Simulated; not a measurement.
Starting geometry of a relaxation: [IF4]+, start shape: square planar.

```xyz
5

I      0.0000     0.0000     0.0000
F      1.9164     0.0000     0.0000
F      0.0000     1.9164     0.0000
F     -1.9164     0.0000     0.0000
F      0.0000    -1.9164     0.0000
```
Charge +1, spin multiplicity 1.

Question: What does the optimisation end at, by B3LYP (VWN5)-D3(BJ)/def2-TZVP with def2 ECPs, restricted?

Answer: After 4 energy evaluations the energy has fallen by 0.74 kcal/mol and the intended bonds are there, in a shape that is square planar. The end point (D4h): saddle of order 2, 443i, 112i cm⁻¹. The lowest imaginary mode moves mainly F2, F3, F4, F5, I1. The symmetry of the start probably held the run here.
Followed downhill from there, the structure relaxes by a further 52.7 kcal/mol and now the bonds are those of the previous point, in a shape that is square pyramidal with the centre at the apex (now against before: F–I 1.84 against 1.89 Å; sorted bond angles differing by up to 44°). The end point (C4v): first-order saddle, 85i cm⁻¹. The lowest imaginary mode moves mainly F2, F3, F4, F5.
Displaced along the imaginary mode, the structure relaxes by a further 2.99 kcal/mol and now the bonds are those of the previous point, in a shape that is four-coordinate with largest angles of 165° and 102° (now against before: sorted bond angles differing by up to 33°). The end point (C2v): minimum.

Final distances I1–F2 1.858 Å, I1–F3 1.812 Å, I1–F4 1.858 Å, I1–F5 1.812 Å; angles at I1 85, 85, 85, 85, 102, 165°.

Bonds are judged by distance (1.2 times the sum of covalent radii, 1.32 for bridging hydrogen, 1.5 where pieces are held stiffly; atoms across a flat four-ring of two O, N, S or halogen bridges, and doubly bridged s-block atoms, are not joined).
